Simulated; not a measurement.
Born–Oppenheimer molecular dynamics of CO + ClH3Si (7 atoms, charge 0, multiplicity 1). It starts from a relaxed structure.

All numbers below come from RKS BLYP-D4/6-31G* in the program.

```json
{
  "ensemble": "NVT, Nosé–Hoover chain",
  "time step": "0.25 fs",
  "steps asked": "150",
  "set temperature": "500 K",
  "thermostat": "time constant 100 fs, chain length 3 (defaults)",
  "seed": "980853"
}
```

Frames 1.25 fs apart, positions in Å.

Velocities at 7.5 fs (Å/ps):

```
C -11.83 -1.78 6.79
O 9.64 3.80 2.70
Si 1.09 -0.77 0.11
Cl -0.67 -0.57 -3.87
H 3.57 -8.62 7.07
H -2.85 6.26 0.26
H -19.67 4.73 1.98
```

```xyz
7
Properties=species:S:1:pos:R:3 time_fs=7.5 energy_less_start_eV=0.048 T=426
C 0.032 -0.290 -2.305
O 0.656 0.046 -3.214
Si -0.233 -0.034 1.147
Cl 1.268 1.266 0.466
H -0.355 -0.019 2.640
H 0.120 -1.451 0.845
H -1.584 0.335 0.614
7
Properties=species:S:1:pos:R:3 time_fs=8.75 energy_less_start_eV=0.087 T=366
C 0.018 -0.292 -2.297
O 0.668 0.051 -3.211
Si -0.232 -0.035 1.147
Cl 1.267 1.265 0.461
H -0.349 -0.027 2.648
H 0.117 -1.443 0.843
H -1.606 0.341 0.616
7
Properties=species:S:1:pos:R:3 time_fs=10 energy_less_start_eV=0.142 T=281
C 0.005 -0.293 -2.292
O 0.678 0.055 -3.205
Si -0.231 -0.036 1.147
Cl 1.266 1.264 0.456
H -0.340 -0.031 2.654
H 0.115 -1.436 0.836
H -1.619 0.347 0.617
7
Properties=species:S:1:pos:R:3 time_fs=11.25 energy_less_start_eV=0.169 T=240
C -0.005 -0.293 -2.290
O 0.687 0.058 -3.197
Si -0.231 -0.037 1.148
Cl 1.265 1.263 0.452
H -0.329 -0.030 2.657
H 0.115 -1.431 0.824
H -1.622 0.351 0.619
7
Properties=species:S:1:pos:R:3 time_fs=12.5 energy_less_start_eV=0.144 T=278
C -0.012 -0.291 -2.291
O 0.693 0.059 -3.186
Si -0.231 -0.038 1.149
Cl 1.264 1.262 0.447
H -0.314 -0.025 2.656
H 0.117 -1.431 0.807
H -1.613 0.353 0.622
7
Properties=species:S:1:pos:R:3 time_fs=13.75 energy_less_start_eV=0.083 T=373
C -0.016 -0.288 -2.297
O 0.697 0.060 -3.172
Si -0.232 -0.039 1.150
Cl 1.263 1.262 0.442
H -0.298 -0.015 2.651
H 0.119 -1.432 0.786
H -1.594 0.354 0.627
7
Properties=species:S:1:pos:R:3 time_fs=15 energy_less_start_eV=0.027 T=460
C -0.018 -0.283 -2.306
O 0.699 0.060 -3.156
Si -0.232 -0.040 1.152
Cl 1.262 1.261 0.438
H -0.279 -0.003 2.645
H 0.123 -1.436 0.761
H -1.569 0.355 0.631
7
Properties=species:S:1:pos:R:3 time_fs=16.25 energy_less_start_eV=0.018 T=474
C -0.018 -0.278 -2.316
O 0.701 0.059 -3.139
Si -0.233 -0.041 1.153
Cl 1.261 1.260 0.433
H -0.259 0.012 2.638
H 0.126 -1.438 0.735
H -1.544 0.356 0.633
7
Properties=species:S:1:pos:R:3 time_fs=17.5 energy_less_start_eV=0.062 T=407
C -0.019 -0.273 -2.325
O 0.702 0.059 -3.122
Si -0.233 -0.043 1.154
Cl 1.259 1.259 0.428
H -0.238 0.028 2.633
H 0.128 -1.437 0.710
H -1.524 0.360 0.633
7
Properties=species:S:1:pos:R:3 time_fs=18.75 energy_less_start_eV=0.114 T=327
C -0.022 -0.270 -2.332
O 0.706 0.059 -3.107
Si -0.233 -0.044 1.156
Cl 1.258 1.258 0.424
H -0.216 0.045 2.631
H 0.128 -1.433 0.685
H -1.513 0.367 0.627
7
Properties=species:S:1:pos:R:3 time_fs=20 energy_less_start_eV=0.119 T=320
C -0.029 -0.267 -2.335
O 0.712 0.060 -3.095
Si -0.233 -0.046 1.157
Cl 1.256 1.257 0.419
H -0.195 0.062 2.633
H 0.127 -1.424 0.664
H -1.514 0.378 0.618
7
Properties=species:S:1:pos:R:3 time_fs=21.25 energy_less_start_eV=0.078 T=384
C -0.040 -0.267 -2.333
O 0.721 0.063 -3.087
Si -0.232 -0.048 1.158
Cl 1.255 1.256 0.415
H -0.174 0.078 2.637
H 0.123 -1.413 0.646
H -1.525 0.391 0.606
```

Of the whole run (38 fs, mean temperature of the second half 350 K): The conserved energy stayed within 0.048 meV per atom of its start (net change 0.013 meV per atom), so the integration is sound. The mean temperature of the second half is 30 % below the set value. A run of 0.037 ps of so small a system gives no equilibrium averages.

Run time: 3.2 min on 1 thread of Arm Neoverse V1, with other jobs on the host, peak memory 0.094 GiB.
